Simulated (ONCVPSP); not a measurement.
silicon: ONCV pseudisation with PBEsol, scalar-relativistic reference atom.

| Quantity | Value |
| --- | --- |
| Element | silicon |
| Generator | ONCVPSP 4.0.1 |
| Type | optimised norm-conserving Vanderbilt (ONCV) |
| Functional | PBEsol |
| Relativity | scalar-relativistic |
| Frozen core | [Ne] |
| Valence charge | 4 |
| Reference configuration | 3s2 (charge +2) |
| Partial waves | 3s: rc 1.50 bohr, ncon 4, nbas 9, qcut 3.7 1/bohr, local; p scattering state at 0.17 Ha: rc 1.50 bohr, ncon 3, nbas 6, qcut 4.6 1/bohr, 2 projectors, debl 1.2 Ha |
| Local potential | the s channel |
| Core correction | polynomial model core, fcfact 0.75 |

In the p channel the program set the typed energies aside and used 0.050, 1.250 Ha.

All-electron outer shells of the reference configuration (PBEsol, scalar-relativistic, ld1.x):

| shell | level (eV) | outermost node (bohr) | outermost maximum (bohr) |
| --- | --- | --- | --- |
| 2p | -116.76 | – | 0.39 |
| 3s | -28.49 | 0.72 | 1.69 |

Calculated quality:

- Cutoffs needed: 9.2 Ha and 34 Ha (the cutoffs (Ha) at which the residual kinetic energy of the hardest occupied pseudo-wave falls to 1 and 0.1 mHa per electron)
- Ghost test: no bound ghost flagged; no localised positive-energy state flagged
- Largest excitation error: +52 meV (all-electron minus pseudo) for 3s1 3p3, out of 4 test configurations
- rms error of d²Exc/dni dnj: 7.18 mHa without and 0.44 mHa with the model core

Generation and tests took about 1.8 s on one core of a shared server CPU.
